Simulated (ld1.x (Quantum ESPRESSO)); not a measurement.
Scattering properties, ultrasoft potential for Cm

```json
{"Element": "curium", "Generator": "ld1.x (Quantum ESPRESSO) 7.5", "Type": "ultrasoft", "Functional": "PBE", "Relativity": "fully relativistic", "Frozen core": "[Xe] 4f14 5d10", "Valence charge": "18", "Reference configuration": "5f7 6s2 6p6 6d1 7s2 7p0", "Partial waves": "6s (bound): rcut 1.75, rcutus 2.25 bohr; 7s (bound): rcut 1.75, rcutus 2.25 bohr; 6p (bound): rcut 2.20, rcutus 2.50 bohr; 7p (bound, empty): rcut 2.20, rcutus 2.50 bohr; 6d (bound): rcut 2.35, rcutus 2.95 bohr; 6d channel at 3.3 Ry: rcut 2.35, rcutus 2.95 bohr; 5f (bound): rcut 1.00, rcutus 1.15 bohr; 5f channel at -0.05 Ry: rcut 1.00, rcutus 1.15 bohr", "Local potential": "all-electron potential smoothed inside 1.25 bohr (lloc = -1)", "Core correction": "none", "Augmentation charge": "PSQ, inside the norm-conserving radii"}
```

Open shells are filled in proportion to 2j + 1 (rel_dist='average').

The phase is arctan(r·u′/u) with u = r·R(r), unwrapped; energies in Ry, scanned from -6 to 5 Ry. A pole is an energy at which the radial function vanishes at the test radius. The pseudo phase is shifted by a multiple of π to meet the all-electron one at the reference energy, and phase errors are pseudo minus all-electron; the curves can meet again beyond the range given. Levels narrower than the energy grid can be missing from the lists of poles.

Q: For each channel, where are the poles, and over which energies does the pseudopotential scatter like the atom?

A:

| channel | radius (bohr) | reference energy (Ry) | poles, all-electron | poles, pseudo | unbroken range about the reference energy with phases within 0.05 rad | phase error 1 Ry above the reference energy (rad) |
| --- | --- | --- | --- | --- | --- | --- |
| s | 3.21 | -0.33 | -4.08, 1.53 | -4.08, 1.54 | below 3.8 | +0.001 |
| p1/2 | 3.21 | -0.12 | -2.52, 2.49 | -2.52, 4.20 | below 0.2 | +0.156 |
| p3/2 | 3.21 | -0.07 | -1.57, 3.37 | -1.57, 3.84 | below 4.4 | +0.044 |
| d3/2 | 3.21 | -0.17 | 0.48 | 0.47, 4.19 | below 2.4 | -0.004 |
| d5/2 | 3.21 | -0.13 | 0.61 | 0.60, 3.89 | below 3.8 | -0.004 |
| f5/2 | 3.21 | -0.55 | -0.51, 3.22 | -0.51, 3.22 | the whole range | +0.000 |
| f7/2 | 3.21 | -0.44 | -0.40, 3.28 | -0.40, 3.28 | the whole range | -0.000 |

A Bessel basis up to 400 Ry misses an occupied level by 0.06 Ry, so cutoffs and ghosts were not judged. Its overlap operator is not positive definite in a basis up to 400 Ry (lowest eigenvalue p1/2 -0.32, p3/2 -0.07), so the file is unfit for use: the generalised eigenproblem breaks down once the basis is large enough, and its test numbers describe a broken file.

Phases in the f7/2 channel:

```
E (Ry)  all-electron  pseudo
 -6.00         1.448   1.448
 -5.48         1.443   1.443
 -4.96         1.437   1.437
 -4.44         1.431   1.431
 -3.92         1.422   1.422
 -3.40         1.413   1.413
 -2.88         1.401   1.401
 -2.36         1.386   1.386
 -1.84         1.366   1.366
 -1.32         1.335   1.335
 -0.80         1.267   1.267
 -0.28        -1.754  -1.754
  0.24        -1.914  -1.914
  0.76        -2.119  -2.119
  1.28        -2.850  -2.850
  1.80        -4.151  -4.152
  2.32        -4.513  -4.513
  2.84        -4.645  -4.646
  3.36        -4.722  -4.722
  3.88        -4.785  -4.785
  4.40        -4.856  -4.856
  4.92        -4.971  -4.972
```

Time and hardware: the calculation behind this took 6.3 s of wall time on one thread (processor not recorded).
